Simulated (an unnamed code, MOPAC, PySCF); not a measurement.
W2(HCO2)4, neutral singlet in the gas phase. The multiplicity was assumed; other spin states weren't computed. In the def2 sets core potentials replace the inner electrons of W.

Cartesian coordinates (Å):
```xyz
18

W      0.0017    -0.0007     1.0892
W      0.0003     0.0028    -1.0892
O      2.0842    -0.0055     1.1153
O      2.0828    -0.0019    -1.1179
C      2.6978    -0.0065    -0.0017
H      3.8007    -0.0121    -0.0024
O      0.0011     2.0818     1.1199
O     -0.0003     2.0854    -1.1132
C     -0.0014     2.6978     0.0043
H     -0.0048     3.8008     0.0061
O     -2.0808     0.0014     1.1179
O     -2.0822     0.0050    -1.1153
C     -2.6957     0.0040     0.0017
H     -3.7987     0.0051     0.0024
O     -0.0001    -2.0833     1.1132
O     -0.0015    -2.0797    -1.1199
C     -0.0012    -2.6957    -0.0043
H     -0.0019    -3.7986    -0.0061
```
Charge 0, spin multiplicity 1.

All levels are single points at this geometry (r2SCAN-D4/def2-SVP); Pople sets use spherical d functions. Orbital energies aren't observables, and empty levels follow the basis.

| level | HOMO (eV) | LUMO (eV) | gap (eV) | dipole (D) | vertical IE, Delta-SCF (eV) |
|---|---|---|---|---|---|
| B3LYP-D3(BJ)/def2-TZVP in the unnamed code | -4.85 | -1.12 | 3.73 | 0.00 | 6.59 |
| PBE-D3(BJ)/def2-TZVP in the unnamed code | -4.44 | -1.80 | 2.64 | 0.00 | 6.79 |
| PBE0-D3(BJ)/def2-TZVP in the unnamed code | -4.93 | -0.88 | 4.05 | 0.00 | – |
| r2SCAN-D4/def2-TZVP in the unnamed code | -4.35 | -1.66 | 2.69 | 0.00 | – |
| B3LYP/6-31G* (LANL2DZ on W) in PySCF | -4.85 | -1.12 | 3.73 | 0.00 | 6.68 |
| PBE/6-31G* (LANL2DZ on W) in PySCF | -4.41 | -1.78 | 2.63 | 0.00 | 6.85 |
| HF/6-31G* (LANL2DZ on W) in PySCF | -5.54 | 1.45 | 6.98 | 0.01 | 4.49 |
| PM6 in MOPAC | -4.56 | -1.88 | 2.68 | 0.01 | – |
| PM7 in MOPAC | -6.51 | -0.03 | 6.49 | 0.00 | – |

The unnamed code is an electronic-structure program.
